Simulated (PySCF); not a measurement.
Species: C4H11BO2.
SMILES: `CC[C@H](C)B(O)O`

The closed-shell SCF was solved with PySCF and density fitting under several settings on one GFN2-xTB geometry (grid level 2 and gas phase unless stated).

```tsv
settings	basis functions	SCF cycles	E (Eh)	HOMO (eV)	LUMO (eV)	dipole (D)
BP86/cc-pVDZ, IEF-PCM chloroform, energy threshold 1e-08 Eh	153	10	-334.4661	-6.58	0.65	1.58
OPBE/pcSseg-1, energy threshold 1e-07 Eh, fitting basis def2-universal-jkfit	174	10	-334.2602	-6.72	0.41	1.28
```

Question: Estimate the rows for these settings: (1) OPBE/STO-3G; (2) PBE0/pcSseg-1, energy threshold 1e-08 Eh.

Answer: 
```json
{"settings": "OPBE/STO-3G", "basis functions": "46", "SCF cycles": "14", "E (Eh)": "-330.1492", "HOMO (eV)": "-3.62", "LUMO (eV)": "4.17", "dipole (D)": "1.52"}
{"settings": "PBE0/pcSseg-1, energy threshold 1e-08 Eh", "basis functions": "174", "SCF cycles": "9", "E (Eh)": "-334.0403", "HOMO (eV)": "-8.20", "LUMO (eV)": "1.03", "dipole (D)": "1.33"}
```

Question: Over all rows, what range does the HOMO–LUMO gap span?

Answer: From 7.13 eV (OPBE/pcSseg-1, energy threshold 1e-07 Eh, fitting basis def2-universal-jkfit) to 9.23 eV (PBE0/pcSseg-1, energy threshold 1e-08 Eh). The functional of the narrowest has no exact exchange, that of the widest 25 % exact exchange.

Question: And the dipole moment?

Answer: From 1.28 D (OPBE/pcSseg-1, energy threshold 1e-07 Eh, fitting basis def2-universal-jkfit) to 1.58 D (BP86/cc-pVDZ, IEF-PCM chloroform, energy threshold 1e-08 Eh); the largest is 1.23 times the smallest, and the median is 1.43 D.

Question: Compare two rows with the functional OPBE: OPBE/pcSseg-1, energy threshold 1e-07 Eh, fitting basis def2-universal-jkfit and OPBE/STO-3G. Which energy is lower, and by how much?

Answer: OPBE/pcSseg-1, energy threshold 1e-07 Eh, fitting basis def2-universal-jkfit (174 functions) lies 4.1110 Eh or 2580 kcal/mol below OPBE/STO-3G (46 functions).

Whole jobs, the steps after the SCF included, on one thread, Arm Neoverse V1 (aarch64), shared host:

```tsv
settings	work after the SCF	wall time	peak memory
BP86/cc-pVDZ, IEF-PCM chloroform, energy threshold 1e-08 Eh	1 singlet by TDA, 5 Tamm–Dancoff triplets, polarisability	21 s	0.75 GiB
OPBE/pcSseg-1, energy threshold 1e-07 Eh, fitting basis def2-universal-jkfit	shieldings	27 s	0.69 GiB
OPBE/STO-3G	3 singlets by TDA, 5 Tamm–Dancoff triplets, polarisability	8.0 s	0.42 GiB
PBE0/pcSseg-1, energy threshold 1e-08 Eh	shieldings, charges and field gradients	24 s	0.78 GiB
```

Cycle counts include a coarse-grid stage where the run had one. Geometry: GFN2-xTB, one conformer.

Conformer computed: `[CH3:1][CH2:2][C@H:3]([CH3:4])[B:5]([OH:6])[OH:7]`: C1–C2–C3–C4 -175°, C2–C3–B5–O6 -121°, H–O6–B5–C3 1°, H–O7–B5–C3 180°.
